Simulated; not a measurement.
(E)-1-chloro-2-fluoroprop-1-ene (C3H4ClF), SMILES F/C(=C/Cl)C.

Coordinates come from a PBE-D3(BJ)/def2-SVP optimisation.

Two levels are set side by side: PBE/def2-SVPD and PBE0/def2-SVPD. Energy differences of separate SCF runs at the same geometry; the states with an electron removed or added have multiplicity 2 and 2. Differences are taken from unrounded values.

| quantity | PBE0 |
|---|---|
| vertical ionisation energy (eV) | 9.39 |
| vertical singlet–triplet gap (eV) | 3.92 |

Problem. What does PBE give, and how far is it from PBE0? (The exact figures need the calculation; the answer reports its results.)

Solution. 
```tsv
quantity	PBE	PBE minus PBE0
vertical ionisation energy (eV)	9.19	-0.20
vertical singlet–triplet gap (eV)	4.01	0.09
```
